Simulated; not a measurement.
Reactions of ClGeH5O2Si, SMILES `[OH][GeH2][SiH](O)Cl`.

Gas-phase electronic energies from the program, PBE0-D4/def2-TZVP geometries. CCSD(T)/CBS is the MP2 limit (def2-TZVPP, def2-QZVPP) plus CCSD(T) − MP2 in def2-TZVPP, frozen cores. This one scheme is used for every species. DFT in def2-TZVPP. B3LYP here is the variant with VWN-RPA as its local correlation; programs differ in this. For Ge outer-core shells are correlated without core-valence functions, which leaves a few kJ/mol of doubt a bond. Scalar relativity is left out up to krypton. Each species was taken in one conformer, which may not be the lowest.

```csv
reaction,B3LYP-D4 (kcal/mol),r2SCAN-D4 (kcal/mol)
`[OH][GeH2][SiH](O)Cl` + `CBOC` → `C[SiH](O)[GeH2][OH]` + `COBCl`,6.8,6.8
`[OH][GeH2][SiH](O)Cl` + `N[SiH](O)O` → `O[SiH](O)N[SiH](O)Cl` + `[OH][GeH3]`,-17.8,-17.7
`[OH][GeH2][SiH](O)Cl` + SiH₄ → `O[SiH]([SiH3])Cl` + `[OH][GeH3]`,4.9,4.4
`[OH][GeH2][SiH](O)Cl` + H₂S → `O[SiH](S)Cl` + `[OH][GeH3]`,-11.4,-12.6
```

(1) Give the CCSD(T)/CBS values in the same order. (Estimate.)

Largest T1 diagnostic: 0.012, for `CBOC`.

Answers

(1) The calculation gave: 6.6, -18.1, 4.5, -12.5 kcal/mol.

Wall-clock times of runs on species here: PBE0-D4/def2-TZVP vibrational analysis (9 runs), 2.9 s to 3.2 min each. They ran on 2 to 4 threads of various AMD EPYC, Arm Neoverse and Intel Xeon processors (where recorded). Some shared hosts; development build.
